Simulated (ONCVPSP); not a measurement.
## A failed generation for Po

Input:

```
# ATOM AND REFERENCE CONFIGURATION
# atsym  z   nc   nv     iexc    psfile
  Po 84.00   12    3  -001012      upf
#
#   n    l    f
    1    0    2.00
    2    0    2.00
    2    1    6.00
    3    0    2.00
    3    1    6.00
    3    2   10.00
    4    0    2.00
    4    1    6.00
    4    2   10.00
    4    3   14.00
    5    0    2.00
    5    1    6.00
    5    2   10.00
    6    0    2.00
    6    1    4.00
#
# PSEUDOPOTENTIAL AND OPTIMIZATION
# lmax
    2
#
#   l,   rc,      ep,       ncon, nbas, qcut
    0    1.95    0.00    4    9    3.70
    1    2.45    0.00    4    8    4.80
    2    1.70    0.00    4    8   12.40
#
# LOCAL POTENTIAL
# lloc, lpopt,  rc(5),   dvloc0
    4    2    1.30    6.00
#
# VANDERBILT-KLEINMAN-BYLANDER PROJECTORs
# l, nproj, debl
    0    1    0.50
    1    2    0.30
    2    2    3.50
#
# MODEL CORE CHARGE
# icmod, fcfact, rcfact
    3    2.50    1.30
#
# LOG DERIVATIVE ANALYSIS
# epsh1, epsh2, depsh
   -3.00    5.00    0.02
#
# OUTPUT GRID
# rlmax, drl
    6.00    0.01
#
# TEST CONFIGURATIONS
# ncnf
    4
# nvcnf
#   n    l    f
    3
    5    2   10.00
    6    0    2.00
    6    1    3.00
#
    3
    5    2   10.00
    6    0    2.00
    6    1    2.00
#
    3
    5    2   10.00
    6    0    2.00
    6    1    1.00
#
    3
    5    2    9.00
    6    0    2.00
    6    1    5.00
#
```

```bash
oncvpspr.x < Po.dat > Po.out
```

End of the output:

```

Calculating optimized projector #   1

 for l=   0

    Fraction of norm inside rc  0.482827
    Optimizing pswf for qcut=   3.69 a_B^-1,  ecut=   6.82 Ha
    Residual kinetic energy error=  2.10D-03 Ha
 ERROR pspot:  first pseudo wave function has node,          program will stop
 ERROR pspot: try changing psp parameters for this l
```

Problem. Why did it fail, and what change makes it run?

Solution. The run stopped because the optimised pseudo-wave of the first projector has a node, so the radial equation cannot be inverted for a potential. A run that differs only in the following succeeds: s: qcut 2.7; p: qcut 3.5; d: qcut 9.1. Other answers can fit too; this one was computed.

Of two timed runs behind this (1 unconverged or failed), the shorter lasted 0.29 s of wall time and the longer 6.8 s, on one thread (processor not recorded).
